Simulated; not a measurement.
Results of a calculation; reference values are marked as such.
All-electron atom: Fl in [Rn] 5f14 6d10 7p4 (a chosen configuration; the ground configuration is not known).

Code: a radial shooting solver on a logarithmic mesh with Libxc functionals. Model: scalar-relativistic Kohn-Sham, LDA (Slater exchange, Perdew-Wang correlation), spin-polarised, spherical densities, finite nucleus; open shells are filled with parallel spins first (spin-orbit coupling, left out, can overturn this in heavy ions); Fermi nuclear charge, rms radius 6.1 fm (estimated from 0.836 A^(1/3) + 0.57 fm).

Energy parts (hartree):
| part | energy |
|---|---|
| total | -49206.5423 |
| kinetic | 66159.0384 |
| electron-nucleus | -132067.0526 |
| Hartree | 17384.7164 |
| exchange-correlation | -683.2444 |

Orbitals (lengths in bohr, moments of r in powers of bohr; <r^-3> diverges for s and p1/2; r(max) is where P^2 peaks):
orbital  occ.  eigenvalue (hartree)  <r^-3>      <r^2>      <r^4>    r(max)
1s up       1             -7411.822       -  0.0001319  5.547e-08  0.005014
1s down     1             -7411.821       -  0.0001319  5.547e-08  0.005014
2s up       1             -1522.750       -   0.001913  6.660e-06   0.03310
2s down     1             -1522.750       -   0.001913  6.660e-06   0.03310
2p up       3             -1129.357  126600   0.002035  8.423e-06   0.03108
2p down     3             -1129.357  126600   0.002035  8.423e-06   0.03108
3s up       1             -410.0988       -    0.01251  0.0002385   0.09621
3s down     1             -410.0985       -    0.01251  0.0002385   0.09621
3p up       3             -305.4435   33590    0.01527  0.0003655    0.1055
3p down     3             -305.4431   33590    0.01527  0.0003655    0.1055
3d up       5             -244.1973    2866    0.01310  0.0002973   0.08758
3d down     5             -244.1970    2866    0.01310  0.0002973   0.08758
4s up       1             -118.3406       -    0.05582   0.004439    0.2134
4s down     1             -118.3401       -    0.05582   0.004439    0.2134
4p up       3             -84.50523    9828    0.07167   0.007407    0.2407
4p down     3             -84.50475    9829    0.07167   0.007407    0.2407
4d up       5             -61.23995   792.7    0.07739   0.009027    0.2437
4d down     5             -61.23946   792.7    0.07739   0.009027    0.2437
4f up       7             -39.95376   186.1    0.06958   0.008100    0.2048
4f down     7             -39.95329   186.1    0.06958   0.008100    0.2048
5s up       1             -31.44069       -     0.2134    0.06303    0.4241
5s down     1             -31.43989       -     0.2134    0.06303    0.4241
5p up       3             -20.08957    2861     0.2898     0.1178    0.4888
5p down     3             -20.08872    2861     0.2898     0.1178    0.4888
5d up       5             -11.55101   204.9     0.3703     0.1997    0.5371
5d down     5             -11.54995   204.9     0.3703     0.1997    0.5371
5f up       7              -3.78593   35.92     0.5240     0.4497    0.5885
5f down     7              -3.78454   35.92     0.5239     0.4493    0.5884
6s up       1              -6.14886       -     0.8659      1.044    0.8342
6s down     1              -6.14677       -     0.8659      1.044    0.8342
6p up       3              -3.02043   602.8      1.360      2.656     1.014
6p down     3              -3.01784   603.3      1.358      2.644     1.014
6d up       5              -0.78375   27.11      2.652      11.45     1.290
6d down     5              -0.77406   27.49      2.610      11.02     1.287
7p up       3              -0.19693   53.51      11.77      224.2     2.674
7p down     1              -0.16430   52.45      12.37      256.9     2.668

The highest occupied level is 7p down at -4.471 eV. The electron density at the nucleus is 4.862e+07 e/bohr^3 (large components only). Spin moment in Bohr magnetons: 2. The density falls to 0.001 e/bohr^3 at r = 5.08 bohr. The spin density at the nucleus is -1.032 e/bohr^3 (1s -2.409, 2s 1.190, 3s 0.560, 4s -0.033, 5s 0.123, 6s -0.463). Summed over all electrons, <r^2> = 99.62 bohr^2, which gives a Langevin (diamagnetic) susceptibility term of -78.9 x 10^-6 cm^3/mol.

The calculation behind this took 0.45 s on one thread (processor not recorded).
